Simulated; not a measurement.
Reactions of CH8BNSi (`BCN[SiH3]`).

Isolated molecules relaxed with PBE0-D4/def2-TZVP; ΔE leaves out vibrations. CCSD(T)/CBS adds triple-zeta CCSD(T) − MP2 to the extrapolated MP2 energy (def2 sets, frozen cores). This one scheme is used for every species. Functionals use def2-TZVPP. B3LYP here is the variant with VWN-RPA as its local correlation; programs differ in this. One conformer a species, not always the lowest.

```csv
reaction,CCSD(T)/CBS(def2) (kJ/mol)
`BCN[SiH3]` + `[CH2]1[NH][AlH]1` → `B[N]1[CH2][AlH]1` + `CN[SiH3]`,-137
`BCN[SiH3]` + `O[SiH3]` → `BCO[SiH3]` + `N[SiH3]`,17
`BCN[SiH3]` + `SBS` → `BSBS` + `CN[SiH3]`,-78
`BCN[SiH3]` + `CBS` → `BSBC` + `CN[SiH3]`,?
`BCN[SiH3]` + `C#C[SiH2]O` → `BO[SiH2]C#C` + `CN[SiH3]`,-135
`BCN[SiH3]` + H₂O → `OCN[SiH3]` + BH₃,?
`BCN[SiH3]` + `B[NH][AlH2]` → `BC[N](B)[AlH2]` + `N[SiH3]`,0
`BCN[SiH3]` + `N[SiH2][SiH2]F` → `B[SiH](F)[SiH2]N` + `CN[SiH3]`,21
```

(1) Fill in the missing values. (Estimate.)

Largest T1 diagnostic: 0.015, for `BSBS`.

## Answers

(1) The program gave: `BCN[SiH3]` + `CBS` → `BSBC` + `CN[SiH3]`: -71.2 kJ/mol; `BCN[SiH3]` + H₂O → `OCN[SiH3]` + BH₃: +67.2 kJ/mol.

Wall times of runs on species here (3 to 13 atoms): PBE0-D4/def2-TZVPP single point (20 runs), 0.2 to 5.5 s each; PBE0-D4/def2-TZVP vibrational analysis (19 runs), 0.8 s to 3 min each. They ran on 2 to 4 threads of various Arm Neoverse and Intel Xeon processors (where recorded). Some hosts were shared, and the program was a development build.
